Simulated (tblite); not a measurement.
Compound: C4H12AsNSi.
SMILES with atom numbers: `[CH2:1]=[CH:2][CH2:3][AsH:4][SiH2:5][NH:6][CH3:7]` (hydrogens: H8, H9 on C1; H10 on C2; H11, H12 on C3; H13 on As4; H14, H15 on Si5; H16 on N6; H17, H18, H19 on C7)

Computed with GFN2-xTB (tblite), gas phase: L-BFGS steps from a force-field or distance-geometry start until the largest atomic force falls under 0.01 eV/Å.

Step 126: E = -589.8600 eV
```
atom  x, y, z in Å  |  force x, y, z in eV/Å
C1     -2.3605    0.7479    1.2088    0.003   0.037   0.037
C2     -2.5110   -0.5212    0.8850   -0.003  -0.070  -0.022
C3     -2.2428   -1.1251   -0.4568   -0.010  -0.026   0.011
As4    -0.7283   -0.4546   -1.5602   -0.024   0.024  -0.001
Si5     0.8996   -0.4856    0.0923   -0.017   0.022  -0.001
N6      2.1712    0.4898   -0.5318   -0.003  -0.004   0.007
C7      3.4057    0.6918    0.1802   -0.007  -0.026  -0.018
H8     -2.5863    1.1069    2.1985   -0.042   0.048  -0.029
H9     -2.0010    1.4761    0.4971    0.010   0.011   0.024
H10    -2.8937   -1.2115    1.6296    0.039  -0.008  -0.009
H11    -3.1507   -1.0394   -1.0692   -0.007  -0.008   0.013
H12    -2.0639   -2.2001   -0.3302   -0.014  -0.007  -0.028
H13    -1.0560    1.0123   -1.4061    0.040  -0.009   0.009
H14     1.4857   -1.8328    0.2220   -0.004  -0.023   0.009
H15     0.4852   -0.1194    1.4652    0.013   0.014  -0.010
H16     1.9326    1.2844   -1.1072   -0.002   0.011  -0.002
H17     4.2215    0.8858   -0.5186    0.010   0.029  -0.011
H18     3.3514    1.5212    0.8940    0.006  -0.004  -0.001
H19     3.6315   -0.2174    0.7303    0.011  -0.009   0.024
```

Step 127: E = -589.8608 eV
```
atom  x, y, z in Å  |  force x, y, z in eV/Å
C1     -2.3701    0.7481    1.2075    0.004  -0.003   0.022
C2     -2.5059   -0.5243    0.8868   -0.004  -0.033  -0.011
C3     -2.2409   -1.1247   -0.4569   -0.003  -0.023   0.009
As4    -0.7286   -0.4497   -1.5611   -0.018   0.027   0.003
Si5     0.8986   -0.4816    0.0923   -0.018   0.023   0.000
N6      2.1730    0.4902   -0.5317   -0.004   0.005  -0.002
C7      3.4087    0.6880    0.1796   -0.010  -0.027  -0.020
H8     -2.5925    1.1046    2.1987   -0.044   0.052  -0.025
H9     -2.0255    1.4803    0.4920    0.004   0.000   0.031
H10    -2.8739   -1.2188    1.6352    0.046   0.002  -0.015
H11    -3.1493   -1.0367   -1.0678   -0.012  -0.012   0.011
H12    -2.0599   -2.1997   -0.3343   -0.020  -0.010  -0.027
H13    -1.0576    1.0163   -1.4021    0.039  -0.008   0.008
H14     1.4814   -1.8300    0.2252   -0.004  -0.022   0.009
H15     0.4820   -0.1119    1.4637    0.016   0.013  -0.014
H16     1.9366    1.2848   -1.1087    0.005   0.000   0.007
H17     4.2269    0.8737   -0.5189    0.002   0.028  -0.012
H18     3.3594    1.5209    0.8897    0.004  -0.004   0.000
H19     3.6279   -0.2204    0.7337    0.015  -0.008   0.027
```

Task: Estimate the geometry and energy of step 128. (The exact step hangs on the optimiser's Hessian estimate; all steps are aligned on step 127, rigid shifts and turns removed.)

Result: E = -589.8588 eV, largest force 0.414 eV/Å
```
atom  x, y, z in Å  |  force x, y, z in eV/Å
C1     -2.4442    0.7460    1.1988    0.041  -0.290  -0.191
C2     -2.4682   -0.5479    0.9015   -0.042   0.258   0.161
C3     -2.2292   -1.1217   -0.4584    0.014  -0.032   0.028
As4    -0.7313   -0.4143   -1.5661    0.003   0.055   0.022
Si5     0.8927   -0.4476    0.0905   -0.007   0.047   0.009
N6      2.1905    0.4940   -0.5339    0.013   0.008  -0.017
C7      3.4334    0.6575    0.1764    0.005  -0.052  -0.020
H8     -2.6387    1.0860    2.2014   -0.047   0.083  -0.036
H9     -2.2193    1.5102    0.4522   -0.078  -0.308   0.266
H10    -2.7197   -1.2764    1.6805    0.143   0.287  -0.238
H11    -3.1434   -1.0125   -1.0564   -0.005  -0.046   0.014
H12    -2.0350   -2.1978   -0.3682   -0.076   0.010  -0.024
H13    -1.0723    1.0455   -1.3778    0.039  -0.013   0.003
H14     1.4489   -1.8044    0.2498   -0.001  -0.018   0.011
H15     0.4612   -0.0485    1.4510    0.037   0.005  -0.035
H16     1.9732    1.2891   -1.1195    0.039  -0.032   0.036
H17     4.2714    0.7790   -0.5184   -0.112   0.011   0.021
H18     3.4199    1.5172    0.8568    0.005  -0.041  -0.010
H19     3.6003   -0.2443    0.7626    0.029   0.069  -0.001
```

The energy changes by +0.0020 eV. The first-order estimate −F·Δx gives -0.0060 eV and the mean of the old and new forces, exact on a quadratic surface, +0.0069 eV. The step makes an angle of 83° with the force vector and moves no atom by more than 0.200 Å. The energy falls at the start of this step and ends higher, so the step passed the lowest point of its straight line.

The cost below is that of the whole relaxation. On Arm Neoverse N1, one thread, no GPU, shared host with 64 logical CPUs at a one-minute load of 59, this took 3.3 s wall.
